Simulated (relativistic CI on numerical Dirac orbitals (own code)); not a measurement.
# At LXII: q coefficients and field-shift factors

Method of calculation: Dirac-Coulomb-Breit CI, separate exchange-only KLI orbitals for each configuration, derivatives by finite differences, unscaled Slater integrals, QED left out (own radial code, finite nucleus).

Configurations in the expansion (outside the closed core [Ne]): 3s2.3p6.3d6, 3s2.3p5.3d7, 3s2.3p4.3d8, 3s.3p6.3d7, 3p6.3d8, 3s.3p5.3d8, 3s2.3p6.3d5.4s, 3s2.3p6.3d5.4p. Levels of other configurations are missing.

With x = (α/α₀)² − 1 an excitation energy changes as ω = ω₀ + qx; K = 2q/ω₀ is the relative enhancement. Terms are leading LS components, so labels can repeat. The field-shift factor is F = δν/δ⟨r²⟩ for the transition from the lowest level.

Lowest level 3s2.3p6.3d6 3F_4.

| Level | ω₀ (cm⁻¹) | q (cm⁻¹) | F (GHz/fm²) |
| --- | --- | --- | --- |
| 3s2.3p6.3d6 3P_2 | 80038 | 14990 | -0.673 |
| 3s2.3p6.3d6 3P_0 | 270354 | 53080 | 3.86 |
| 3s2.3p6.3d6 5D_3 | 1026917 | 1.13e+06 | 51.6 |
| 3s2.3p6.3d6 5D_4 | 1031958 | 1.11e+06 | 51.6 |
| 3s2.3p6.3d6 5D_1 | 1075970 | 1.139e+06 | 52 |
| 3s2.3p6.3d6 3H_6 | 1104982 | 1.087e+06 | 52.3 |
| 3s2.3p6.3d6 3G_5 | 1107558 | 1.097e+06 | 52 |
| 3s2.3p6.3d6 3F_2 | 1179903 | 1.12e+06 | 50.7 |
| 3s2.3p6.3d6 3D_3 | 1195094 | 1.118e+06 | 52.4 |
| 3s2.3p6.3d6 3P_0 | 1280021 | 1.111e+06 | 52.1 |
| 3s2.3p6.3d6 1G_4 | 1333700 | 1.126e+06 | 54.5 |
| 3s2.3p6.3d6 3P_1 | 1346605 | 1.146e+06 | 53.9 |
| 3s2.3p6.3d6 3D_2 | 1349758 | 1.149e+06 | 54.5 |

At this charge energies of transitions that change n are usually good to better than 1 %, and those within a shell (Δn = 0) to a few per cent.

Which transition from the lowest level has the largest |K|?

3s2.3p6.3d6 5D_3 at 1026917 cm⁻¹, K = 2.2.
